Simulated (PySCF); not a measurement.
The aim was a calculation of CH4N (SMILES [CH2]N), doublet, at a GFN2-xTB geometry with CCSD/6-31G (PySCF).

The PySCF input:
```python
from pyscf import gto, scf, cc

mol = gto.M(
    atom='''
C     0.119698    0.720717   -0.007638
N    -0.084842   -0.657662    0.006840
H    -0.519385   -1.000904    0.852403
H    -0.528370   -1.017213   -0.827202
H     0.466667    1.157685    0.909412
H     0.456791    1.139761   -0.936660
''',
    basis='6-31g',
    charge=0,
    spin=3,
    verbose=4,
)

mf = scf.UHF(mol)
mf.kernel()

mycc = cc.CCSD(mf)
mycc.kernel()
print('E(CCSD) = %.10f' % mycc.e_tot)
```

It wrote (shortened):

```
PySCF version 2.14.0

[INPUT] verbose = 4
[INPUT] num. atoms = 6
[INPUT] num. electrons = 17
[INPUT] charge = 0
[INPUT] spin (= nelec alpha-beta = 2S) = 3
[INPUT] symmetry False subgroup None
[INPUT] Mole.unit = angstrom
[INPUT] Symbol           X                Y                Z      unit          X                Y                Z       unit  Magmom
[INPUT]  1 C      0.119698000000   0.720717000000  -0.007638000000 AA    0.226196437658   1.361957743318  -0.014433728139 Bohr   0.0
[INPUT]  2 N     -0.084842000000  -0.657662000000   0.006840000000 AA   -0.160328143860  -1.242801062534   0.012925726692 Bohr   0.0
[INPUT]  3 H     -0.519385000000  -1.000904000000   0.852403000000 AA   -0.981495403207  -1.891434436982   1.610808217758 Bohr   0.0
[INPUT]  4 H     -0.528370000000  -1.017213000000  -0.827202000000 AA   -0.998474592436  -1.922253980347  -1.563185229692 Bohr   0.0
[INPUT]  5 H      0.466667000000   1.157685000000   0.909412000000 AA    0.881872821372   2.187707588517   1.718539614393 Bohr   0.0
[INPUT]  6 H      0.456791000000   1.139761000000  -0.936660000000 AA    0.863209886166   2.153836137460  -1.770030871835 Bohr   0.0

nuclear repulsion = 37.2572989975145
number of shells = 18
number of NR pGTOs = 60
number of NR cGTOs = 26
basis = 6-31g
ecp = {}

******** <class 'pyscf.scf.uhf.UHF'> ********
method = UHF
initial guess = minao
damping factor = 0
level_shift factor = 0
DIIS = <class 'pyscf.scf.diis.CDIIS'>
diis_start_cycle = 1
diis_space = 8
diis_damp = 0
SCF conv_tol = 1e-09
SCF conv_tol_grad = None
SCF max_cycles = 50
direct_scf = True
direct_scf_tol = 1e-13
number electrons alpha = 10  beta = 7
Set gradient conv threshold to 3.16228e-05
init E= -94.6601949263015

cycle= 1 E= -94.2126552102369  delta_E= 0.448  |g|= 0.287  |ddm|= 5.91

cycle= 2 E= -94.260974452837  delta_E= -0.0483  |g|= 0.116  |ddm|=    1
cycle= 3 E= -94.2682057717005  delta_E= -0.00723  |g|= 0.0295  |ddm|= 0.335
cycle= 4 E= -94.2695836808756  delta_E= -0.00138  |g|= 0.0107  |ddm|= 0.277
cycle= 5 E= -94.2698008970889  delta_E= -0.000217  |g|= 0.0047  |ddm|= 0.114
cycle= 6 E= -94.2698483477586  delta_E= -4.75e-05  |g|= 0.00149  |ddm|= 0.0614
cycle= 7 E= -94.2698533426287  delta_E= -4.99e-06  |g|= 0.000487  |ddm|= 0.00905
cycle= 8 E= -94.2698540237142  delta_E= -6.81e-07  |g|= 0.00018  |ddm|= 0.00396
cycle= 9 E= -94.2698541344975  delta_E= -1.11e-07  |g|= 5.65e-05  |ddm|= 0.00229
cycle= 10 E= -94.2698541451163  delta_E= -1.06e-08  |g|= 2.17e-05  |ddm|= 0.000304
cycle= 11 E= -94.2698541466534  delta_E= -1.54e-09  |g|= 9.05e-06  |ddm|= 0.000125
cycle= 12 E= -94.2698541469211  delta_E= -2.68e-10  |g|= 2.45e-06  |ddm|= 0.000132
Extra cycle  E= -94.2698541469298  delta_E= -8.73e-12  |g|= 1.47e-06  |ddm|= 1.17e-05
converged SCF energy = -94.2698541469298  <S^2> = 3.7625548  2S+1 = 4.0062725

******** <class 'pyscf.cc.uccsd.UCCSD'> ********
CC2 = 0
CCSD nocc = (np.int64(10), np.int64(7)), nmo = (26, 26)
max_cycle = 50
direct = 0
conv_tol = 1e-07
conv_tol_normt = 1e-06
diis_space = 6
diis_start_cycle = 0
diis_start_energy_diff = 1e+09
Init t2, MP2 energy = -0.156996458148555
Init E_corr(UCCSD) = -0.156996458150657
cycle = 1  E_corr(UCCSD) = -0.176039481271621  dE = -0.0190430231  norm(t1,t2) = 0.051266
cycle = 2  E_corr(UCCSD) = -0.181603840485822  dE = -0.00556435921  norm(t1,t2) = 0.0218113
cycle = 3  E_corr(UCCSD) = -0.185460849341499  dE = -0.00385700886  norm(t1,t2) = 0.0118642
cycle = 4  E_corr(UCCSD) = -0.185488313286865  dE = -2.74639454e-05  norm(t1,t2) = 0.00382964
cycle = 5  E_corr(UCCSD) = -0.185531523175342  dE = -4.32098885e-05  norm(t1,t2) = 0.00113106
cycle = 6  E_corr(UCCSD) = -0.185546090045461  dE = -1.45668701e-05  norm(t1,t2) = 0.000426753
cycle = 7  E_corr(UCCSD) = -0.185543140302733  dE = 2.94974273e-06  norm(t1,t2) = 0.000189801
cycle = 8  E_corr(UCCSD) = -0.185544570022802  dE = -1.42972007e-06  norm(t1,t2) = 7.65509e-05
cycle = 9  E_corr(UCCSD) = -0.185545857164254  dE = -1.28714145e-06  norm(t1,t2) = 3.8681e-05
cycle = 10  E_corr(UCCSD) = -0.185545573534163  dE = 2.83630091e-07  norm(t1,t2) = 1.56331e-05
cycle = 11  E_corr(UCCSD) = -0.185545284705315  dE = 2.88828848e-07  norm(t1,t2) = 7.22877e-06
cycle = 12  E_corr(UCCSD) = -0.185545284062117  dE = 6.43197801e-10  norm(t1,t2) = 2.99556e-06
cycle = 13  E_corr(UCCSD) = -0.185545331442845  dE = -4.7380727e-08  norm(t1,t2) = 1.20377e-06
cycle = 14  E_corr(UCCSD) = -0.185545338842767  dE = -7.39992206e-09  norm(t1,t2) = 4.93463e-07
UCCSD converged
E(UCCSD) = -94.45539948577256  E_corr = -0.1855453388427666
E(CCSD) = -94.4553994858
```

Question: Why isn't this the intended calculation, and what should change?

Answer: The spin was typed as 3, another state of the same parity. The run ends without an error, but with the wrong result: -94.45540 Eh against -94.76048 Eh for the correct input (191.4 kcal/mol). Signs: electrons (alpha, beta) 10, 7 in place of 9, 8; <S^2> 3.76 in place of 0.76. Mend: spin=1.
```diff
     charge=0,
-    spin=3,
+    spin=1,
 )
```
